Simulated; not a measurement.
Values are calculated unless marked as measured or tabulated.
All-electron atom: Ta in [Xe] 4f14 5d3 6s1 6p1 (not the ground configuration).

Code: a radial shooting solver on a logarithmic mesh with Libxc functionals. Model: scalar-relativistic Kohn-Sham, SCAN, spin-polarised, spherical densities, finite nucleus; open shells are filled with parallel spins first (spin-orbit coupling, left out, can overturn this in heavy ions); meta-GGA in the generalised Kohn-Sham scheme; Fermi nuclear charge, rms radius 5.3507 fm.

Energy parts (hartree):
| part | energy |
|---|---|
| total | -15604.5943 |
| kinetic | 17140.5680 |
| electron-nucleus | -38531.6890 |
| Hartree | 6102.9851 |
| exchange-correlation | -316.4584 |

Orbitals (lengths in bohr, moments of r in powers of bohr; <r^-3> diverges for s and p1/2):
orbital  occ.  eigenvalue (hartree)      <r>  <r^-3>       <r^4>
1s up       1             -2478.236  0.01867       -   6.212e-07
1s down     1             -2478.235  0.01867       -   6.212e-07
2s up       1             -426.7736  0.07892       -  0.00009381
2s down     1             -426.7702  0.07892       -  0.00009381
2p up       3             -373.8894  0.07056   18750  0.00007333
2p down     3             -373.8861  0.07056   18750  0.00007333
3s up       1             -98.21468   0.2046       -    0.003452
3s down     1             -98.21436   0.2046       -    0.003451
3p up       3             -82.38362   0.2047    4165    0.003710
3p down     3             -82.38292   0.2047    4165    0.003710
3d up       5             -63.88393   0.1857   536.7    0.002886
3d down     5             -63.88161   0.1857   536.7    0.002886
4s up       1             -20.25257   0.4586       -     0.08171
4s down     1             -20.24848   0.4586       -     0.08168
4p up       3             -15.03533   0.4873   957.2      0.1089
4p down     3             -15.03127   0.4873   957.0      0.1088
4d up       5              -8.33589   0.5232   105.5      0.1632
4d down     5              -8.32978   0.5229   105.6      0.1627
5s up       1              -2.77259    1.102       -       2.797
5s down     1              -2.74871    1.098       -       2.710
5p up       3              -1.52845    1.305   129.2       5.936
5p down     3              -1.48455    1.282   133.6       5.354
4f up       7              -0.96761   0.6416   17.19      0.7094
4f down     7              -0.95209   0.6354   17.35      0.6500
6s up       1              -0.27606    3.106       -       193.0
5d up       3              -0.20988    2.180   5.446       68.21
6p up       1              -0.09184    4.427   9.472       848.6

The highest occupied level is 6p up at -2.499 eV. The electron density at the nucleus is 1.394e+06 e/bohr^3 (large components only). Summed over all electrons, <r^2> = 78.35 bohr^2, which gives a Langevin (diamagnetic) susceptibility term of -62.1 x 10^-6 cm^3/mol. The spin density at the nucleus is 81.75 e/bohr^3 (1s 0.12, 2s -0.13, 3s 0.63, 4s 1.42, 5s -2.98, 6s 82.70). Spin moment in Bohr magnetons: 5.

Cost: the calculation behind this needed 0.29 s (wall time) on one thread (processor not recorded).
